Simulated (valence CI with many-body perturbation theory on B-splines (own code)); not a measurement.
**Cf48+: key properties**

Level of theory: valence CI with perturbative core correlation (CI+MBPT): four valence electrons over a frozen Dirac-Fock core [Kr] 4d10, radial functions for each j: 8 s, 8 p, 9 d, 9 f, 6 g, 3 h, 2 i, with the one-electron correlation potential Σ1 (screened to all orders), the two-electron term Σ2, the three-electron term Σ3, Breit, model QED; selected single and double excitations, second order for the rest, scaled by the run's own slope (own B-spline code, finite nucleus).

No measured spectrum was set against this ion. As an estimate, large intervals hold to a few tenths of a per cent, small ones and those within an open d or f shell to about a per cent. Core correlation moves these levels by up to 11000 cm⁻¹, and in measured spectra 5 to 20 % of such shifts remained as error; rates that hang on mixing are uncertain with them. Only levels of the ground parity were solved; by the run's estimate the other parity begins above the list, which can be wrong where configurations are misplaced.

Levels are named by their leading jj configuration (3d3/2^4 stands for four electrons in 3d with j = 3/2), which in mixed levels can hold well under half, so a name can repeat and another be missing.

Rates and lifetimes use the calculated energies. Strong lines usually hold to 10 to 20 %, long lifetimes can be off by a factor of two.

What is the ground level?

(4f5/2^4) J=4, composition 41 % 4f4 5I + 38 % 4f4 3H + 8 % 4f4 1G, g = 0.765.

How well does LS coupling describe the low levels?

Among the lowest 20 levels the leading LS term, summed over configurations, holds 40 % on average. For single configurations the figures are 40 % in LS and 91 % in jj coupling. Terms mix most in the J = 5 level at 28.185 eV, where the leading one holds 24 %.

Name the longest-lived excited levels whose lifetime is computed, and their main decay.

(4f5/2^4) J=2 at 6.094 eV lives 27.7 s, mostly by E2 to (4f5/2^4) J=4; (4f5/2^3 4f7/2) J=8 at 23.805 eV lives 575 ms, mostly by M1 to (4f5/2^3 4f7/2) J=7; (4f5/2^4) J=0 at 18.862 eV lives 150 ms, mostly by E2 to (4f5/2^4) J=2.

What is the ionisation energy?

2533.9 eV; NIST lists 2490 ± 120 eV (theoretical).

The calculation behind this needed 3.6 min of wall time on one thread of Intel Xeon at 2.3 GHz. The host was shared, so the time is rough.
